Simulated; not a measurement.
Basis sets compared for Si6C3 (the lowest singlet isomer of a short search). The state is a singlet with charge 0. Geometry B3LYP-D4/def2-SVP. The program on 4 threads of Arm Neoverse V1 on a shared host; times are rough, and most runs start from earlier orbitals.

```xyz
9

Si    1.302    1.200   -1.535
Si   -0.852    1.784    1.258
Si   -1.513   -1.534   -0.840
Si    0.956   -1.569   -1.186
Si   -1.153   -0.994    1.568
Si    1.510    0.880    0.981
C    -0.492   -0.046   -0.369
C     0.335   -1.114    0.488
C    -0.093    1.394   -0.364
```

The restricted singlet is unstable towards broken spin symmetry in Hartree–Fock (as tested in another run); at PBE-D4/def2-SVP, PBE-D4/def2-TZVPD, PBE0-D4/def2-SVP, PBE0-D4/def2-TZVP and others this wasn't settled. The structure comes from a short search, and lower isomers may exist.

Binding counts from free atoms (Si triplet, C triplet) in the same basis, without a counterpoise term.

| level | functions | energy (Eh) | HOMO (eV) | LUMO (eV) | binding per atom (eV) | wall time |
| --- | --- | --- | --- | --- | --- | --- |
| PBE-D4/def2-SVP | 150 | -1849.4739 | -5.34 | -4.02 | 4.46 | 3.1 s |
| PBE-D4/def2-TZVP | 315 | -1850.2009 | -5.24 | -3.97 | 4.46 | 7 s |
| PBE0-D4/def2-SVP | 150 | -1849.6040 | -6.14 | -3.46 | 4.26 | 4.5 s |
| PBE0-D4/def2-TZVP | 315 | -1850.3273 | -6.01 | -3.38 | 4.28 | 21 s |
| CAM-B3LYP-D4/def2-TZVP | 315 | -1851.0855 | -6.89 | -2.38 | 3.97 | 18 s |

Question: Estimate the rows for PBE-D4/def2-TZVPD, PBE0-D4/def2-TZVPD, CAM-B3LYP-D4/def2-TZVPD.

Answer: 
```csv
level,functions,energy (Eh),HOMO (eV),LUMO (eV),binding per atom (eV),wall time
PBE-D4/def2-TZVPD,369,-1850.2023,-5.25,-3.99,4.46,12 s
PBE0-D4/def2-TZVPD,369,-1850.3285,-6.01,-3.39,4.28,22 s
CAM-B3LYP-D4/def2-TZVPD,369,-1851.0869,-6.89,-2.40,3.97,35 s
```
